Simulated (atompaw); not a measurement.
## PBE PAW (atompaw) dataset for Am, scalar-relativistic all-electron reference.

```
Element                 : Am
Generator               : atompaw 4.2.0.5
Type                    : PAW
Functional              : PBE
Relativity              : scalar-relativistic
Frozen core             : [Xe] 4f14 5d10 5f7
Valence charge          : 10
Reference configuration : 6s2 6p6 6d0.5 7s1.5 7p0
Partial waves           : 6s (bound): rc 1.60 bohr; 7s (bound): rc 3.00 bohr; 6p (bound): rc 2.70 bohr; 7p (bound, empty): rc 2.70 bohr; 6d (bound): rc 3.00 bohr; 6d channel at 0.3 Ry: rc 3.00 bohr
Local potential         : vpsmatchnc scheme with l = 3 at 0.5 Ry, radius 2.75 bohr
Core correction         : smooth core density matched at 2.55 bohr
Augmentation charge     : sinc compensation charge, radius 2.25 bohr; PAW radius 3.00 bohr; waves and projectors: custom polynom2 7 10 vanderbiltortho
```

All-electron outer shells of the reference configuration (PBE, scalar-relativistic, ld1.x):

```tsv
shell	level (eV)	outermost node (bohr)	outermost maximum (bohr)
5d	-110.94	0.41	0.75
6s	-50.57	0.73	1.26
6p	-22.63	0.83	1.52
7s	-3.80	1.66	3.43
5f	-2.30	0.41	0.96
6d	-1.08	1.01	2.48
7p	-0.94	2.15	5.25
```

(1) Does the generator finish with these settings?

Answers

(1) No. atompaw 4.2.0.5 stopped with "atompaw: The overlap operator has at least one negative eigenvalue!": the overlap operator built from these waves and projectors is not positive definite.

Run time: the atompaw run behind this lasted 9.4 s of wall time on one thread (processor not recorded).
